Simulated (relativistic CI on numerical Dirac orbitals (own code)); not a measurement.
What each ingredient does to the levels of Mt LXVII

Base calculation: Dirac-Coulomb-Breit CI, separate exchange-only KLI orbitals for each configuration, model QED (radiative potential, 1s self-energy scaled to tabulated hydrogen-like ionisation energies), unscaled Slater integrals.

CI space (outside the closed core [Ar] 3d10): 4s2.4p6.4d7, 4s2.4p6.4d6.4f, 4s2.4p5.4d8, 4s2.4p5.4d7.4f, 4s.4p6.4d8, 4s.4p6.4d7.4f, 4s2.4p6.4d6.5s, 4s2.4p6.4d5.4f.5s, 4s2.4p6.4d6.5p, 4s2.4p5.4d7.5s, 4s2.4p6.4d6.5f, 4s2.4p6.4d5.5s.5p, 4p6.4d8.4f, 4s2.4p6.4d6.6s, 4s.4p6.4d7.5s, 4p6.4d9, 4p5.4d10, 4p5.4d9.4f, 4s2.4p6.4d5.5s2, 4s2.4p6.4d4.4f.5s2, 4s2.4p5.4d5.4f.5s2, 4s.4p6.4d5.4f.5s2, 4p6.4d8.5s, 4p5.4d9.5s, 4p5.4d8.4f.5s, 4p6.4d7.5s2, 4p6.4d6.4f.5s2, 4p5.4d8.5s2, 4p5.4d7.4f.5s2. Double excitations out of closed p, d and f shells are left out; levels of such configurations are missing from the list, as are those of other unlisted configurations, and high levels can miss mixing partners.

The lowest level and the first level of each name with at least 55 % of one term (blank where a level has no safe partner in the second run):

| Level | Base (eV) | Shift (eV) |
| --- | --- | --- |
| 4s2.4p6.4d7 4F_9/2 | 0.000 | 0.000 |
| 4s2.4p6.4d7 4F_7/2 | 131.835 | -0.408 |
| 4s2.4p6.4d7 4P_5/2 | 140.677 | -0.535 |
| 4s2.4p6.4d7 2H_11/2 | 142.171 | -0.035 |
| 4s2.4p6.4d7 2F_7/2 | 147.891 | -0.391 |
| 4s2.4p6.4d7 2D_3/2 | 164.431 | -1.354 |
| 4s2.4p6.4d7 4F_5/2 | 268.702 | -0.920 |
| 4s2.4p5.4d8 4G°_11/2 | 453.077 | -2.790 |

At this charge energies of transitions that change n are usually good to better than 1 %, and those within a shell (Δn = 0) to a few per cent.

(1) One thing was changed in a second run, which moved the levels as shown. Which?
A. QED terms removed
B. configuration mixing switched off
C. Breit term removed

## Answers

(1) B. Configuration mixing switched off. Without mixing, levels that were pushed by configurations of the same parity and J return to their single-configuration places.

LS names give the leading component of a level, which can be under half, so a name can repeat, a term be missing and a line seem to break the LS rules.

Of two timed runs behind this, the shorter needed 12 s of wall time and the longer 13 s, on one thread of Arm Neoverse V1. The hosts were shared with other jobs, which can slow a run.
